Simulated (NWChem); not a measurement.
|  | SMILES | formula | geometry optimised at |
|---|---|---|---|
| A | [OH][PbH] | PbH2O, singlet | PBE-D3(BJ)/def2-SVP |
| B | [I][AlH2] | AlH2I | PBE0/def2-SVP |
| C | [SiH3][GeH2][Cl] | GeSiH5Cl | PBE0/def2-SVP |
| D | [SH][Mg][SeH] | MgH2SeS | PBE-D3(BJ)/def2-SVP |

**Question.** Rank by vertical ionisation energy (ΔSCF), lowest first, as NWChem gives it at B3LYP/def2-TZVP; def2 core potentials past Kr. Flexible species stand in one conformer each, which need not be the lowest.

**Answer.** D (8.88 eV), A (9.40 eV), B (9.82 eV), C (10.10 eV)
